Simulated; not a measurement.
Reactions of H2OSZn (`[OH][Zn][SH]`).

Computed with an electronic-structure code on PBE0-D4/def2-TZVP structures; ΔE is electronic, products minus reactants. CCSD(T)/CBS is the MP2 limit (def2-TZVPP, def2-QZVPP) plus CCSD(T) − MP2 in def2-TZVPP, frozen cores. This one scheme is used for every species, atoms too. No spin–orbit coupling; open shells (•) take unrestricted orbitals. Spin–orbit coupling would lower the free atoms: a little for O, S. Bonds to Zn are less sure, by a few kJ/mol each and by 10 to 20 or more in all where they break to atoms, as the def2 sets lack core-valence functions. Scalar relativity is left out up to krypton. One conformer a species, not always the lowest.

**Question.** Order these by ΔE at CCSD(T)/CBS, lowest first. (Estimate.)
A. `[OH][Zn][SH]` + NH₃ → `[NH2][Zn][SH]` + H₂O
B. `[OH][Zn][SH]` + CH₃SH → `C[S][Zn][SH]` + H₂O
C. `[OH][Zn][SH]` + BH₃ → `[BH2][Zn][OH]` + H₂S
D. `[OH][Zn][SH]` + H₂S → `[SH][Zn][SH]` + H₂O
E. `[OH][Zn][SH]` + CH₃OH → `C[O][Zn][OH]` + H₂S
F. `[OH][Zn][SH]` → 2 H• + O• + S• + Zn (atom)
G. `[OH][Zn][SH]` + CH₃SH → `C[S][Zn][OH]` + H₂S
H. `[OH][Zn][SH]` + HCl → `[SH][Zn][Cl]` + H₂O

**Answer.** H (-97.6 kJ/mol), D (-60.4 kJ/mol), B (-48.2 kJ/mol), G (+12.4 kJ/mol), A (+22.7 kJ/mol), E (+70.5 kJ/mol), C (+101.1 kJ/mol), F (+1373.7 kJ/mol).

Largest T1 diagnostic: 0.017, for Zn (atom).

Wall times of runs on species here (2 to 8 atoms): CCSD(T)/def2-TZVPP single point (7 runs), 0.25 to 6.5 s each; PBE0-D4/def2-TZVP vibrational analysis (14 runs), 0.8 s to 2.1 min each. They ran on 2 to 4 threads of various AMD EPYC, Arm Neoverse and Intel Xeon processors (where recorded). Some hosts were shared, and the program was a development build.
